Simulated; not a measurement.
Species: the dubnium ion Db3+. Configuration: [Hg] 5f14 6p5 6d2 7p1 (not the ground configuration).

Method: Dirac Kohn-Sham, LDA (Slater exchange, Perdew-Wang correlation), spin-unpolarised, spherical densities, point nucleus; open shells are shared between the two j in proportion to 2j + 1; computed with a radial shooting solver on a logarithmic mesh with Libxc functionals.

Energy parts (eV):
part                       energy
total                 -1082197.39
kinetic                1465287.38
electron-nucleus      -2921768.52
Hartree                 390549.41
exchange-correlation    -16265.66

Orbitals (lengths in bohr, moments of r in powers of bohr):
| orbital | occ. | eigenvalue (eV) | <1/r> | small-component weight |
|---|---|---|---|---|
| 1s1/2 | 2 | -161732.8 | 161.8 | 1.76e-01 |
| 2s1/2 | 2 | -31894.47 | 42.28 | 4.27e-02 |
| 2p1/2 | 2 | -30855.98 | 42.01 | 4.29e-02 |
| 2p3/2 | 4 | -23270.48 | 26.60 | 3.38e-02 |
| 3s1/2 | 2 | -8401.197 | 15.00 | 1.49e-02 |
| 3p1/2 | 2 | -7935.141 | 14.85 | 1.49e-02 |
| 3p3/2 | 4 | -6127.629 | 10.74 | 1.22e-02 |
| 3d3/2 | 4 | -5440.977 | 10.65 | 1.21e-02 |
| 3d5/2 | 6 | -5109.263 | 9.959 | 1.15e-02 |
| 4s1/2 | 2 | -2327.055 | 6.406 | 5.68e-03 |
| 4p1/2 | 2 | -2110.642 | 6.274 | 5.57e-03 |
| 4p3/2 | 4 | -1609.072 | 4.868 | 4.53e-03 |
| 4d3/2 | 4 | -1282.214 | 4.701 | 4.31e-03 |
| 4d5/2 | 6 | -1196.379 | 4.456 | 4.09e-03 |
| 4f5/2 | 6 | -765.4593 | 4.232 | 3.74e-03 |
| 4f7/2 | 8 | -740.9406 | 4.140 | 3.65e-03 |
| 5s1/2 | 2 | -584.3812 | 2.934 | 2.06e-03 |
| 5p1/2 | 2 | -492.7385 | 2.813 | 1.95e-03 |
| 5p3/2 | 4 | -356.3263 | 2.265 | 1.53e-03 |
| 5d3/2 | 4 | -226.0504 | 2.051 | 1.30e-03 |
| 5d5/2 | 6 | -206.2609 | 1.949 | 1.21e-03 |
| 5f5/2 | 6 | -58.9448 | 1.496 | 7.56e-04 |
| 5f7/2 | 8 | -55.5545 | 1.454 | 7.21e-04 |
| 6s1/2 | 2 | -117.6883 | 1.243 | 5.34e-04 |
| 6p1/2 | 1.66667 | -88.4335 | 1.123 | 4.46e-04 |
| 6p3/2 | 3.33333 | -64.5300 | 0.8977 | 3.10e-04 |
| 6d3/2 | 0.8 | -32.8171 | 0.6625 | 1.69e-04 |
| 6d5/2 | 1.2 | -30.9141 | 0.6274 | 1.52e-04 |
| 6f5/2 | 0 | -11.5723 | 0.3013 | 3.52e-05 |
| 6f7/2 | 0 | -11.4800 | 0.2984 | 3.52e-05 |
| 7s1/2 | 0 | -31.6863 | 0.5028 | 1.06e-04 |
| 7p1/2 | 0.333333 | -24.7041 | 0.4364 | 8.21e-05 |
| 7p3/2 | 0.666667 | -20.7921 | 0.3739 | 6.47e-05 |
| 7d3/2 | 0 | -13.0432 | 0.2861 | 4.22e-05 |
| 7d5/2 | 0 | -12.6232 | 0.2784 | 4.06e-05 |

The highest occupied level is 7p3/2 at -20.792 eV. The configuration is held as typed, so some empty levels lie below it. The density falls to 0.001 e/bohr^3 at r = 4.26 bohr. Summed over all electrons, <r^2> = 58.24 bohr^2, which gives a Langevin (diamagnetic) susceptibility term of -46.1 x 10^-6 cm^3/mol.

Run time: the run behind this needed 0.26 s (wall time) on one thread (processor not recorded).
